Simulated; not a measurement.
The numbers below are computed, except where a source is named.
Task: Spin polarisation of the 5f1 shell in the thorium ion Th2+. Start: [Rn] 5f(up 0.5, down 0.5) 6d(up 0.5, down 0.5); electrons of 5f are moved from spin down to spin up, other shells keep equal spins. Level of theory: scalar-relativistic Kohn-Sham, PBEsol, spin-polarised, spherical densities, finite nucleus; Fermi nuclear charge, rms radius of each element as measured or else 0.836 A^(1/3) + 0.57 fm (a radial shooting solver on a logarithmic mesh with Libxc functionals). Estimate the energy gained and the exchange splitting at a moment of 1 Bohr magnetons.

Result: At moment 1 the spin-polarisation energy is -0.125 eV and the 5f exchange splitting 0.499 eV, that is 0.499 eV per Bohr magneton; E = -I m^2/4 would give I = 0.499 eV.

Two timed runs behind this took 0.27 s of wall time each, on one thread (processor not recorded).
